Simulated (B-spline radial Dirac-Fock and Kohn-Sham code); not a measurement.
## X-ray scattering factor of Bk³⁰⁺

System: Bk³⁰⁺ in the configuration [Kr] 4d10 4f14 5s2 5p5.

Input file task.json (cfg lists n, l and occupation; rrms is the nuclear radius in fm):

```json
{"items": [{
  "Z": 97,
  "q": 30,
  "cfg": [[1, 0, 2], [2, 0, 2], [2, 1, 6], [3, 0, 2], [3, 1, 6], [3, 2, 10], [4, 0, 2], [4, 1, 6], [4, 2, 10], [4, 3, 14], [5, 0, 2], [5, 1, 5]],
  "A": 247,
  "rrms": 5.8153,
  "do": ["scatter"],
  "s": [0.0, 0.07, 0.08, 0.1, 0.12, 0.14, 0.17, 0.21, 0.25, 0.31, 0.37, 0.45, 0.54, 0.66, 0.8, 0.96, 1.17, 1.41, 1.71, 2.07, 2.51, 3.03, 3.67],
  "pz": [0, 0.1, 0.2, 0.3, 0.4, 0.5, 0.6, 0.8, 1.0, 1.2, 1.4, 1.6, 1.8, 2.0, 2.5, 3.0, 4.0, 5.0, 7.0, 10.0, 15.0, 20.0, 30.0, 40.0, 60.0, 100.0],
  "hv_scatter": [1000, 5000, 17479.3, 30000, 50000, 100000, 500000, 1000000]
}]}
```

Launch: `python xray_run.py task.json out`

These are calculated numbers from a radial B-spline solver; the model is Dirac-Fock orbitals of the configuration average with a finite nucleus. f₀ is the Fourier transform of the spherical electron density, S the Waller-Hartree incoherent function, and s = sin θ/λ. The electron scattering factor follows from the Mott-Bethe formula f_e = 0.023934 Å⁻¹·(Z − f₀)/s².

```
s (Å⁻¹)      f₀       S  f_e (Å)
      0  67.000   0.000        –
   0.07  66.752   0.214  147.747
   0.08  66.676   0.279  113.401
    0.1  66.495   0.433   73.010
   0.12  66.276   0.619   51.066
   0.14  66.018   0.837   37.833
   0.17  65.561   1.216   26.036
   0.21  64.828   1.815   17.460
   0.25  63.962   2.507   12.652
   0.31  62.437   3.682    8.608
   0.37  60.678   4.979    6.350
   0.45  58.049   6.822    4.604
   0.54  54.828   8.959    3.461
   0.66  50.342  11.801    2.564
    0.8  45.177  15.006    1.938
   0.96  39.725  18.431    1.487
   1.17  33.590  22.428    1.109
   1.41  27.992  26.340    0.831
   1.71  22.743  30.586    0.608
   2.07  18.429  35.124    0.439
   2.51  15.218  40.058    0.311
   3.03  12.921  44.909    0.219
   3.67  10.718  49.293    0.153
```

f₀ starts at the number of electrons, 67, and has fallen to half at s ≈ 1.17 Å⁻¹. The sum of ⟨r²⟩ over the electrons is 6.896 bohr². For an ion f_e diverges as s goes to zero, because of the net charge.
